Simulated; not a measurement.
Neutral rutherfordium, configuration [Rn] 5f14 6d2 7s2. Method: scalar-relativistic Kohn-Sham, LDA (Slater exchange, VWN5 correlation), spin-polarised, spherical densities, finite nucleus; open shells are filled with parallel spins first (spin-orbit coupling, left out, can overturn this in heavy ions); Fermi nuclear charge, rms radius 5.95 fm (estimated from 0.836 A^(1/3) + 0.57 fm); hard spherical wall at 7 bohr; computed with a radial shooting solver on a logarithmic mesh with Libxc functionals.

Normalised radial functions P(r) = r R(r), r in bohr:

r,5f down,7s up,7p up
0.001892,0.0000,0.0443,0.0032
0.002564,0.0000,0.0486,0.0051
0.003475,0.0000,0.0509,0.0080
0.00471,0.0000,0.0496,0.0123
0.006383,0.0001,0.0424,0.0187
0.008651,0.0002,0.0272,0.0276
0.01172,0.0006,0.0028,0.0388
0.01589,0.0016,-0.0287,0.0508
0.02153,0.0046,-0.0596,0.0595
0.02919,0.0125,-0.0739,0.0572
0.03955,0.0320,-0.0526,0.0348
0.05361,0.0761,0.0103,-0.0110
0.07323,0.1669,0.0850,-0.0646
0.09925,0.3142,0.0942,-0.0795
0.1345,0.4961,-0.0052,-0.0189
0.1823,0.6114,-0.1276,0.0826
0.2471,0.4946,-0.0937,0.1034
0.3348,0.0496,0.1060,-0.0234
0.4538,-0.5812,0.1895,-0.1563
0.615,-1.0448,-0.0306,-0.0864
0.8335,-1.0988,-0.2865,0.1441
1.13,-0.8335,-0.2153,0.2732
1.531,-0.4902,0.1595,0.1454
2.075,-0.2289,0.5289,-0.1669
2.812,-0.0844,0.6517,-0.4773
3.811,-0.0236,0.5124,-0.6077
5.165,-0.0045,0.2511,-0.4441
7,0.0000,0.0000,0.0000

5f down: eigenvalue -16.431 eV, 1 radial node at r = 0.343 bohr, <r> = 0.941 bohr, 90 % of the charge inside 1.48 bohr. 7s up: eigenvalue -5.626 eV, 6 radial nodes at r = 0.0121, 0.0514, 0.133, 0.288, 0.597, 1.36 bohr, <r> = 3.12 bohr, 90 % of the charge inside 4.50 bohr. 7p up (empty): eigenvalue 0.270 eV, 5 radial nodes at r = 0.0503, 0.142, 0.321, 0.695, 1.78 bohr, <r> = 3.90 bohr, 90 % of the charge inside 5.31 bohr.

Cost: the calculation behind this needed 0.46 s on one thread (processor not recorded).
